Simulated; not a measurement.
## Relative stability

The two ends of one reaction step of C2H11NSi, closed shell (PBE0-D4/def2-TZVP).

A:

Si1  (-0.826, 1.378, 0.457)
N2  (0.810, -1.205, -0.512)
C3  (0.905, -0.864, -1.923)
H4  (-1.548, 2.671, 0.656)
H5  (-1.559, 0.638, -0.602)
C6  (-0.799, 0.457, 2.085)
H7  (1.731, -1.247, -0.094)
H8  (0.538, 1.722, -0.023)
H9  (0.392, -2.119, -0.394)
H10  (-0.099, -0.816, -2.350)
H11  (1.341, 0.132, -2.023)
H12  (1.500, -1.560, -2.529)
H13  (-0.278, -0.494, 1.968)
H14  (-0.290, 1.045, 2.852)
H15  (-1.816, 0.260, 2.432)
(Å)

B:

| atom | x (Å) | y (Å) | z (Å) |
| --- | --- | --- | --- |
| Si1 | -1.0945 | 0.3266 | 0.1289 |
| N2 | 0.2128 | -0.6044 | -0.4955 |
| C3 | 0.6136 | -0.5620 | -1.8858 |
| H4 | -0.8774 | 1.7279 | -0.3287 |
| H5 | -2.4405 | -0.0827 | -0.3869 |
| C6 | -1.1004 | 0.1893 | 1.9884 |
| H7 | 2.3807 | 0.6376 | 0.2939 |
| H8 | 3.0384 | 0.9750 | 0.4163 |
| H9 | 0.3937 | -1.4953 | -0.0589 |
| H10 | 0.0173 | -1.2125 | -2.5394 |
| H11 | 0.5130 | 0.4598 | -2.2611 |
| H12 | 1.6653 | -0.8419 | -1.9981 |
| H13 | -1.2437 | -0.8471 | 2.3055 |
| H14 | -0.1604 | 0.5512 | 2.4103 |
| H15 | -1.9178 | 0.7786 | 2.4112 |

Program: an electronic-structure code. Basis: def2-TZVPP. Cores are frozen in the correlated methods. B3LYP uses VWN-RPA correlation.

**Question.** Which structure is lower at CCSD(T), and by how much? (Judge from chemistry; the value comes from the calculation.)

**Answer.** Computed: B, by 17.8 kJ/mol (electronic energy, against the other). By their contacts, A is a complex of CH₆Si ([CH3][SiH3]) + CH₅N ([CH3][NH2]) and B is a complex of C₂H₉NSi (CN[SiH2]C) + H₂.

All methods give the same order:

```json
{"method": "SPW92", "E(B) − E(A) (kJ/mol)": "-16.6"}
{"method": "PBE-D4", "E(B) − E(A) (kJ/mol)": "-17.0"}
{"method": "BLYP-D4", "E(B) − E(A) (kJ/mol)": "-21.5"}
{"method": "r2SCAN-D4", "E(B) − E(A) (kJ/mol)": "-21.1"}
{"method": "B97M-V", "E(B) − E(A) (kJ/mol)": "-15.1"}
{"method": "PBE0-D4", "E(B) − E(A) (kJ/mol)": "-16.0"}
{"method": "B3LYP-D4", "E(B) − E(A) (kJ/mol)": "-19.6"}
{"method": "r2SCAN0-D4", "E(B) − E(A) (kJ/mol)": "-19.3"}
{"method": "BHLYP-D4", "E(B) − E(A) (kJ/mol)": "-17.7"}
{"method": "CAM-B3LYP-D4", "E(B) − E(A) (kJ/mol)": "-18.6"}
{"method": "wB97X-V", "E(B) − E(A) (kJ/mol)": "-17.0"}
{"method": "wB97M-V", "E(B) − E(A) (kJ/mol)": "-18.3"}
{"method": "B2PLYP", "E(B) − E(A) (kJ/mol)": "-19.4"}
{"method": "PBE-QIDH", "E(B) − E(A) (kJ/mol)": "-19.0"}
{"method": "RPA on PBE", "E(B) − E(A) (kJ/mol)": "-15.8"}
{"method": "HF", "E(B) − E(A) (kJ/mol)": "-11.2"}
{"method": "MP2", "E(B) − E(A) (kJ/mol)": "-25.5"}
{"method": "CCSD", "E(B) − E(A) (kJ/mol)": "-15.6"}
{"method": "CCSD(T)", "E(B) − E(A) (kJ/mol)": "-17.8"}
```

The T1 diagnostic stays at or below 0.010.

Labels in which every atom is bracketed show which atoms are joined, not bond orders.

For scale, one of the runs: CCSD(T)/def2-TZVPP, 289 basis functions, launched by `dft run in.yaml --threads 8 --pin off --events-out ev --progress --plain --max-ram 19148MiB`. Time: 25 s of wall clock on 8 CPU threads of an Intel Xeon 6975P-C; the host was shared. Peak host memory: 9.7 GiB.
